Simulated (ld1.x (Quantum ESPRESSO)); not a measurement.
Pseudopotential generation for zinc (Zn): PAW, BLYP, scalar-relativistic.

```
Element                 : zinc (Zn)
Generator               : ld1.x (Quantum ESPRESSO) 7.5
Type                    : PAW
Functional              : BLYP
Relativity              : scalar-relativistic
Frozen core             : [Ne]
Valence charge          : 20
Reference configuration : 3s2 3p6 3d10 4s1.5 4p0.5
Partial waves           : 3s (bound): rcut 0.95, rcutus 1.25 bohr; 4s (bound): rcut 0.95, rcutus 1.25 bohr; 3p (bound): rcut 1.00, rcutus 1.10 bohr; 4p (bound): rcut 1.00, rcutus 1.10 bohr; 3d (bound): rcut 0.50, rcutus 0.65 bohr; 3d channel at -0.35 Ry: rcut 0.50, rcutus 0.65 bohr
Local potential         : all-electron potential smoothed inside 0.65 bohr (lloc = -1)
Core correction         : Bessel-smoothed model core, default radius (core density twice the valence density)
Augmentation charge     : PSQ, inside the norm-conserving radii
```

All-electron outer shells of the reference configuration (BLYP, scalar-relativistic, ld1.x):

```csv
shell,level (eV),outermost node (bohr),outermost maximum (bohr)
2s,-1159.66,0.07,0.19
2p,-1005.60,–,0.15
3s,-130.14,0.28,0.59
3p,-84.41,0.25,0.59
3d,-11.22,–,0.56
4s,-6.75,0.85,2.06
4p,-1.63,0.92,2.96
```

(1) Does this generation succeed?

## Answers

(1) No. ld1.x (Quantum ESPRESSO) 7.5 stopped with "new_paw_hamiltonian: negative rho": the spherical valence density built from the smooth waves and the augmentation charge turned negative at some radius.

Time and hardware: the calculation behind this lasted 0.17 s of wall time on one thread (processor not recorded).
